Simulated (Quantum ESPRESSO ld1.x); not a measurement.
Input file for ld1.x (Quantum ESPRESSO 7.5):

```
 &input
    atom='Fr',
    iswitch=1,
    rel=2,
    dft='BLYP',
    config='[Xe] 4f14 5d8 6s2 6p6 7p2 7s0 6d0',
    rel_dist='energy',
    verbosity='high',
    lsmall=.true.,
    prefix='ld1',
    max_out_wfc=37,
    file_charge='ld1.rho',
 /
```

Output (excerpt):

```
     Program LD1 v.7.5 starts

     --------------------------- All-electron run ----------------------------

     dirac relativistic calculation

     atomic number is 87.00
     dft =BLYP   lsd =0 sic =0 latt =0  beta=0.20 tr2=1.0E-14
     Exchange-correlation= BLYP
                           (   1   3   1   3   0   0   0)
     mesh =2135 r(mesh) = 100.09221 a.u. xmin = -8.00 dx = 0.00800
     1 Ry =  13.60569312 eV, c = 137.03599908

     n l j   nl                  e(Ry)          e(Ha)          e(eV)
     Spin orbit split results
     1 0 0.5 1S 1( 2.00)   -7441.798076701   -3720.899038351-101250.8209149
     2 0 0.5 2S 1( 2.00)   -1361.854888116    -680.927444058 -18528.9796857
     2 1 0.5 2P 1( 2.00)   -1310.585489227    -655.292744614 -17831.4239779
     2 1 1.5 2P 1( 4.00)   -1096.635495645    -548.317747823 -14920.4860215
     3 0 0.5 3S 1( 2.00)    -337.525534949    -168.762767475  -4592.2688497
     3 1 0.5 3P 1( 2.00)    -314.333495422    -157.166747711  -4276.7250770
     3 1 1.5 3P 1( 4.00)    -265.780061528    -132.890030764  -3616.1219554
     4 0 0.5 4S 1( 2.00)     -83.290430201     -41.645215101  -1133.2240334
     4 1 0.5 4P 1( 2.00)     -73.041986532     -36.520993266   -993.7868539
     4 1 1.5 4P 1( 4.00)     -60.751196509     -30.375598255   -826.5621366
     3 2 1.5 3D 1( 4.00)    -228.420434048    -114.210217024  -3107.8183287
     3 2 2.5 3D 1( 6.00)    -218.306531739    -109.153265870  -2970.2116776
     5 0 0.5 5S 1( 2.00)     -18.304919859      -9.152459929   -249.0511222
     5 1 0.5 5P 1( 2.00)     -14.516923423      -7.258461712   -197.5128052
     5 1 1.5 5P 1( 4.00)     -11.820059309      -5.910029654   -160.8200996
     4 2 1.5 4D 1( 4.00)     -44.246661324     -22.123330662   -602.0064957
     4 2 2.5 4D 1( 6.00)     -41.960408659     -20.980204329   -570.9004435
     4 3 2.5 4F 1( 6.00)     -20.377953105     -10.188976552   -277.2561764
     4 3 3.5 4F 1( 8.00)     -19.816546873      -9.908273437   -269.6178555
     5 2 1.5 5D 1( 4.00)      -6.301759657      -3.150879828    -85.7398080
     5 2 2.5 5D 1( 4.00)      -5.911419150      -2.955709575    -80.4289549
     6 0 0.5 6S 1( 2.00)      -3.431761603      -1.715880802    -46.6914952
     6 1 0.5 6P 1( 2.00)      -2.365254921      -1.182627461    -32.1809326
     6 1 1.5 6P 1( 4.00)      -1.910837844      -0.955418922    -25.9982733
     7 1 0.5 7P 1( 2.00)      -0.496639669      -0.248319835     -6.7571269
     7 1 1.5 7P 1( 0.00)      -0.433148551      -0.216574276     -5.8932863
     7 0 0.5 7S 1( 0.00)      -0.724106180      -0.362053090     -9.8519665
     6 2 1.5 6D 1( 0.00)      -0.706251578      -0.353125789     -9.6090422
     6 2 2.5 6D 1( 0.00)      -0.669472029      -0.334736015     -9.1086310
     Averaged results
     1 0     1S 1( 2.00)   -7441.798076701   -3720.899038351-101250.8209149
     2 0     2S 1( 2.00)   -1361.854888116    -680.927444058 -18528.9796857
     2 1     2P 1( 6.00)   -1167.952160173    -583.976080086 -15890.7986736
     3 0     3S 1( 2.00)    -337.525534949    -168.762767475  -4592.2688497
     3 1     3P 1( 6.00)    -281.964539493    -140.982269746  -3836.3229959
     4 0     4S 1( 2.00)     -83.290430201     -41.645215101  -1133.2240334
     4 1     4P 1( 6.00)     -64.848126517     -32.424063258   -882.3037090
     3 2     3D 1(10.00)    -222.352092663    -111.176046331  -3025.2543380
     5 0     5S 1( 2.00)     -18.304919859      -9.152459929   -249.0511222
     5 1     5P 1( 6.00)     -12.719014014      -6.359507007   -173.0510015
     4 2     4D 1(10.00)     -42.874909725     -21.437454862   -583.3428644
     4 3     4F 1(14.00)     -20.057149544     -10.028574772   -272.8914216
     5 2     5D 1( 8.00)      -6.067555352      -3.033777676    -82.5532961
     6 0     6S 1( 2.00)      -3.431761603      -1.715880802    -46.6914952
     6 1     6P 1( 6.00)      -2.062310203      -1.031155102    -28.0591598
     7 1     7P 1( 2.00)      -0.454312257      -0.227156129     -6.1812332
     7 0     7S 1( 0.00)      -0.724106180      -0.362053090     -9.8519665
     6 2     6D 1( 0.00)      -0.684183849      -0.342091924     -9.3087955

     final scf error:  7.3E-15 reached in  25 iterations

     Etot =  -48650.055856 Ry,  -24325.027928 Ha, -661917.730396 eV

     Ekin =   58060.330433 Ry,   29030.165217 Ha,  789951.038496 eV
     Encl = -124107.122922 Ry,  -62053.561461 Ha,-1688563.428855 eV
     Eh   =   18262.367216 Ry,    9131.183608 Ha,  248472.164040 eV
     Exc  =    -865.630584 Ry,    -432.815292 Ha,  -11777.504077 eV
```

Run on one thread of a shared host, so times are rough (Intel(R) Xeon(R) Processor @ 2.60GHz): 0.81 s of CPU time, 0.85 s wall, 25 iterations on 2135 mesh points.
